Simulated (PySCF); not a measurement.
Electrostatic solvation of a mixed set.

Level: wB97X-D/def2-SVPD in PySCF, non-relativistic, each on one gas-phase PBE0-D3(BJ)/def2-SVP geometry that isn't relaxed in the solvent. The solvent is an IEF-PCM continuum (cavity from Bondi-type radii × 1.2). Specific hydrogen bonds and non-electrostatic terms are outside this model.

**Question.** Order them by E(solvent) − E(gas) in chloroform (ε = 4.711), most negative first (kcal/mol).
A. `[CH3:1][CH:2]([CH3:3])[CH2:4][C:5]([NH2:6])=[S:7]` with C1–C2–C4–C5 61°, C2–C4–C5–N6 -120°, C4–C5–N6–H 0° and 180°
B. `[cH:1]1[cH:2][o:3][c:4](-[c:5]2[cH:6][cH:7][cH:8][s:9]2)[cH:10]1` with O3–C4–C5–C6 0°
C. `[CH3:1][CH2:2][CH2:3][N:4]([CH3:5])[AlH2:6]` with C1–C2–C3–N4 -67°, C2–C3–N4–C5 169°
D. `[NH3+:1][AlH2-:2][CH:3]1[CH2:4][CH2:5][CH2:6]1` with N1–Al2–C3–C4 -132°, Al2–C3–C4–C5 -96°, C3–C4–C5–C6 -21°, C4–C5–C6–C3 21°, Al2–C3–C6–C5 96°
E. `[CH2:1]=[CH:2][CH2:3][N@@H+:4]([CH3:5])[AlH3-:6]` with C1–C2–C3–N4 112°, C2–C3–N4–C5 67°
F. `[CH3:1][C:2](=[S:3])[SiH2:4][C:5]([F:6])([F:7])[F:8]` with C1–C2–Si4–C5 -2°

**Answer.** D (-9.7), E (-7.6), A (-7.0), B (-3.1), F (-2.3), C (-2.1).

```tsv
SMILES	charge	ΔE (kcal/mol)	polarisation term (kcal/mol)	HOMO shift (eV)	dipole gas (D)	dipole solvent (D)	atoms	lowest singlet, gas (eV)	lowest singlet, solvent (eV)
[NH3+][AlH2-][CH]1CCC1	0	-9.7	-11.0	-0.09	5.43	6.44	18	5.80	6.20
C=CC[N@@H+](C)[AlH3-]	0	-7.6	-8.5	-0.40	5.51	6.42	18	6.64	6.95
CC(C)CC(N)=S	0	-7.0	-8.7	-0.25	4.40	5.98	18	3.46	3.69
c1coc(-c2cccs2)c1	0	-3.1	-3.4	-0.02	0.15	0.15	16	4.35	4.20
CC(=S)[SiH2]C(F)(F)F	0	-2.3	-2.6	+0.06	0.62	0.73	13	2.14	2.21
CCC[N](C)[AlH2]	0	-2.1	-2.3	+0.13	1.12	1.30	18	5.08	5.10
```

Over the 6 neutral species the correlation coefficient of ΔE with the squared gas-phase dipole is -0.96. The polarisation term is half the interaction of the solute with the induced surface charges. Singlets are vertical TDDFT energies (frozen core, non-equilibrium response), the lowest in each medium.

wB97X-D is run here without its empirical dispersion term; that term would change no orbital, density or response property at a fixed geometry.

Time and hardware: 12 timed runs behind this (TDDFT wB97X-D/def2-SVPD; inputs of 13 to 18 atoms) took 27 s to 4 min of wall time each (median 69 s), on one thread of AMD EPYC 7B13 or Arm Neoverse N1 (where recorded). Some hosts were shared, so the times are rough.
